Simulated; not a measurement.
All-electron atom: Sg in [Rn] 5f14 6d4 7s2.

Calculated with a radial shooting solver on a logarithmic mesh with Libxc functionals: Dirac Kohn-Sham, XLYP, spin-unpolarised, spherical densities, finite nucleus; open shells are shared between the two j in proportion to 2j + 1; Fermi nuclear charge, rms radius 5.97 fm (estimated from 0.836 A^(1/3) + 0.57 fm).

Energy parts (eV):
part                       energy
total                 -1108836.11
kinetic                1495690.42
electron-nucleus      -2990259.47
Hartree                 402937.15
exchange-correlation    -17204.22

Orbitals (lengths in bohr, moments of r in powers of bohr; <r^-3> diverges for s and p1/2; r(90%) holds 90 % of the orbital's charge):
orbital  occ.  eigenvalue (eV)  r(90%)  <r^-3>      <r^2>
1s1/2       2        -165136.7  0.0205       -  0.0001705
2s1/2       2        -32675.76  0.0718       -   0.002446
2p1/2       2        -31745.81  0.0611       -   0.001613
2p3/2       4        -23772.65  0.0775   59910   0.002763
3s1/2       2        -8608.997   0.175       -    0.01601
3p1/2       2        -8163.811   0.167       -    0.01410
3p3/2       4        -6260.615   0.197   15850    0.02008
3d3/2       4        -5562.318   0.175    2860    0.01479
3d5/2       6        -5215.370   0.183    1995    0.01633
4s1/2       2        -2373.430   0.362       -    0.07237
4p1/2       2        -2160.379   0.361       -    0.07072
4p3/2       4        -1630.478   0.418    4517    0.09544
4d3/2       4        -1296.764   0.417   788.6    0.09163
4d5/2       6        -1206.451   0.432   531.9    0.09889
4f5/2       6        -767.0744   0.418   141.7    0.08677
4f7/2       8        -741.1594   0.426   129.7    0.09002
5s1/2       2        -574.7211   0.714       -     0.2873
5p1/2       2        -482.9203   0.735       -     0.3016
5p3/2       4        -338.3604   0.854    1223     0.4066
5d3/2       4        -204.3723   0.936   187.9     0.4750
5d5/2       6        -183.3710   0.976   123.9     0.5155
5f5/2       6         -31.0408    1.32   21.15     0.8647
5f7/2       8         -27.3416    1.36   18.83     0.9172
6s1/2       2         -89.6458    1.54       -      1.313
6p1/2       2         -59.9179    1.70       -      1.572
6p3/2       4         -34.8924    2.09   194.1      2.359
6d3/2     1.6          -4.4757    3.54   13.26      6.033
6d5/2     2.4          -3.1036    4.00   7.585      7.556
7s1/2       2          -6.7632    4.46       -      10.34

The highest occupied level is 6d5/2 at -3.104 eV. The density falls to 0.001 e/bohr^3 at r = 4.84 bohr. Summed over all electrons, <r^2> = 87.19 bohr^2, which gives a Langevin (diamagnetic) susceptibility term of -69.1 x 10^-6 cm^3/mol. For comparison, the ionisation energy in NIST's Atomic Spectra Database is 7.8 eV (semi-empirical). In exact Kohn-Sham theory the highest level is minus the ionisation energy, but local and semilocal functionals leave it too shallow, through self-interaction and a potential that decays too fast; potentials with the right tail come closer.

Beside tabulated values, note that spin-unpolarised runs miss the spin-polarisation part of the exchange energy of open shells.

Timing: the calculation behind this took 0.25 s of wall time on one thread (processor not recorded).
